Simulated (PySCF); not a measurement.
C₇H₇ (SMILES [CH2]c1ccccc1), doublet, at a GFN2-xTB geometry. Base run: DF-B3LYP/cc-pVDZ in PySCF.

The PySCF input:
```python
from pyscf import gto, scf, dft

mol = gto.Mole()
mol.atom = '''
    C     2.360691   -0.218245    0.050847
    C     0.988212   -0.091360    0.021285
    C     0.362120    1.181917   -0.094732
    C    -1.003899    1.298308   -0.123319
    C    -1.812996    0.167611   -0.039050
    C    -1.229146   -1.091864    0.075222
    C     0.135024   -1.227878    0.105440
    H     3.001740    0.642389   -0.012948
    H     2.829858   -1.181518    0.138555
    H     0.988874    2.059364   -0.160142
    H    -1.460111    2.274131   -0.211908
    H    -2.887584    0.266956   -0.062196
    H    -1.859809   -1.967206    0.140401
    H     0.587000   -2.205053    0.194085
'''
mol.basis = 'cc-pvdz'
mol.charge = 0
mol.spin = 1
mol.verbose = 5
mol.build()

mf = dft.UKS(mol)
mf.xc = 'b3lyp'
mf = mf.density_fit(auxbasis='def2-universal-jkfit')
mf.kernel()
mf.analyze()
```

The base run was repeated with changes; each row names its change, and settings that it needs were set with it.

```csv
change,ΔE vs base (kcal/mol),<S^2>,SCF cycles,dipole (D)
base,0.000,0.781,13,0.14
charge = 0; multiplicity = 6,228.4,8.763,13,0.19
reference = restricted open-shell,___,0.750,11,0.15
charge = 0; multiplicity = 6; reference = restricted open-shell,232.0,8.750,12,0.20
charge = -1; multiplicity = 1,-8.36,0.000,10,-
charge = 0; multiplicity = 4,103.2,3.786,13,0.15
charge = 2; multiplicity = 2,___,___,13,-
charge = 2; multiplicity = 2; reference = restricted open-shell,504.2,0.750,10,-
charge = 1; multiplicity = 1,162.7,0.000,10,-
charge = 1; multiplicity = 3,209.6,2.022,12,-
charge = 1; multiplicity = 3; reference = restricted open-shell,___,2.000,12,-
```

Problem. What belongs in the gaps?

Solution. 
- reference = restricted open-shell, ΔE vs base (kcal/mol): 1.95
- charge = 2; multiplicity = 2, ΔE vs base (kcal/mol): 502.8
- charge = 2; multiplicity = 2, <S^2>: 0.768
- charge = 1; multiplicity = 3; reference = restricted open-shell, ΔE vs base (kcal/mol): 212.1

Open shells are given as the SCF converged; they aren't shown to be the lowest states, and a large step between rows can be another state.

All states are at the same geometry, so the differences are vertical. Another spin state of an ion may lie lower. Anions depend strongly on diffuse functions, and one that lies above the neutral species isn't bound at this level. A row whose <S^2> is well above S(S+1) is a mixture of spin states.
